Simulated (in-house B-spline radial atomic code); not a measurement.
RPA and G0W0 on BLYP: Ts5+

Configuration [Rn] 5f14 6d10 7s2, mean-field start BLYP. Computed with an all-electron radial atomic-structure program (B-spline basis): all electrons, scalar-relativistic (spin-free one-electron X2C), finite nucleus, each spin shell either full or empty, empty states to l = 9 with an (l + 1/2)⁻⁴ tail; G0W0 by contour deformation at full frequency.

The configuration is carried over from the isoelectronic series.

Without the two-electron picture change, the correlation of inner shells comes somewhat too large for so heavy an element.

Command:
```bash
python run_gw.py task.json out
```
Settings (radii: box in bohr, nucleus in fm):
```
Z                        117
electrons                112
configuration            [Rn] 5f14 6d10 7s2
hamiltonian              x2c
method                   b88,lyp
lmax                     9
rms_radius               6.1289
spin_polarised           False
box_radius               10.43
intervals                66
ion_configuration        [Rn] 5f14 6d10 7s1
```

Cost of the run: 16 s on 1 thread of AMD EPYC 7R13 Processor, on a shared host.

Energies (hartree):

```json
{"term": "mean-field total", "value": "-53048.05428"}
{"term": "Hartree-Fock functional on these orbitals", "value": "-53024.66085"}
{"term": "direct second order", "value": "-12.767"}
{"term": "second-order exchange", "value": "3.0433"}
{"term": "SOSEX correction", "value": "2.8932"}
```

**Question.** What is the RPA correlation energy, and what remains with SOSEX?

**Answer.** RPA gives -11.301 hartree (-2.75 eV per electron); RPA + SOSEX gives -8.408, and the second-order doubles -9.7242 hartree (no singles). RPA lacks exchange-type terms and so overcorrelates at short range.

Quasi-particle levels (eV):

```csv
level,occupied,mean field,Σx - vxc,Σc,QP weight,G0W0
7s,yes,-71.44,-4.84,?,?,?
6d,yes,-80.19,-8.51,-0.47,0.951,-89.16
7p,no,-48.99,5.85,-1.57,0.973,-44.71
```

G0W0 = mean field + (Σx - vxc) + Σc, with Σc (partial-wave tail included) taken at the quasi-particle energy. Only the outer levels were computed. Levels of low weight are left out.

**Question.** Where does G0W0 put 7s?

**Answer.** At -78.37 eV, with Σc = -2.08 eV and a quasi-particle weight of 0.965.

**Question.** What does it cost to remove one electron (to [Rn] 5f14 6d10 7s1) by differences of total energies, each species on its own start (correlation terms add to the Hartree-Fock functional)?

**Answer.** BLYP 77.47 eV, Hartree-Fock functional 75.65 eV, + RPA 78.14 eV, + RPA + SOSEX 77.68 eV, + second order 79.36 eV.
